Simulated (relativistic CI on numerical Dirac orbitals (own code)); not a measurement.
# Sensitivity of the levels of Ts²¹⁺ to α and to the nuclear radius

Calculated at this level of theory: Dirac-Coulomb-Breit CI, separate exchange-only KLI orbitals for each configuration, derivatives by finite differences, unscaled Slater integrals, QED left out (own radial code, finite nucleus).

CI space (outside the closed core [Xe] 4f14 5d10): 5f10.6s2.6p6, 5f12.6p6, 5f11.6s.6p6, 5f12.6s2.6p4, 5f12.6s.6p5, 5f11.6p6.7s, 5f10.6p6.7s2. Levels of other configurations are missing.

With x = (α/α₀)² − 1 an excitation energy changes as ω = ω₀ + qx; K = 2q/ω₀ is the relative enhancement. Terms are leading LS components, so labels can repeat. The field-shift factor is F = δν/δ⟨r²⟩ for the transition from the lowest level.

Lowest level 5f12.6s2.6p4 5I_8.

```csv
Level,ω₀ (cm⁻¹),q (cm⁻¹),F (GHz/fm²)
5f12.6s2.6p4 3I_7,4597.1,278.2,5.75
5f12.6s2.6p4 3H_6,5408.6,-2238,5.2
5f12.6s2.6p4 3H_6,9450.7,3107,-3.85
5f12.6s2.6p4 3F_4,9849.8,1885,-0.93
5f12.6s2.6p4 3G_5,15420.3,3086,-0.803
5f12.6s2.6p4 3D_3,17325.3,1661,1.17
5f12.6s2.6p4 3F_4,18650.7,3709,-0.875
5f12.6s2.6p4 3G_5,21236.3,3024,5.31
5f12.6s2.6p4 3F_2,22540.9,4242,-0.219
5f12.6s2.6p4 3F_4,33967.6,3148,-0.306
5f12.6s2.6p4 3D_2,35332.8,2101,1.9
5f12.6s2.6p4 3P_0,39406.0,5999,8.08
5f12.6s2.6p4 3D_3,43310.1,3704,6.69
5f12.6s2.6p4 3P_1,44256.2,2900,9.7
5f12.6s2.6p4 3H_6,49614.2,8569,-23.5
5f12.6s2.6p4 3F_4,58594.9,7160,-16.7
5f12.6s2.6p4 3P_2,70409.1,8191,-0.204
5f12.6s2.6p4 3H_5,77792.5,65090,62.2
5f12.6s2.6p4 3I_6,81530.2,62920,65.2
5f12.6s2.6p4 5I_7,81530.7,65300,63.5
5f12.6s2.6p4 3G_3,82560.9,67490,59.4
5f12.6s2.6p4 3G_4,84914.9,66230,63.9
5f12.6s2.6p4 3F_2,89187.6,55160,53
```

At this charge energies of transitions that change n are usually good to better than 1 %, and those within a shell (Δn = 0) to a few per cent. Terms inside the open d or f shell come out 10 to 20 % too wide with unscaled integrals.

(1) Which transition from the lowest level has the largest |K|?

Results:

(1) 5f12.6s2.6p4 3H_5 at 77792.5 cm⁻¹, K = 1.67.
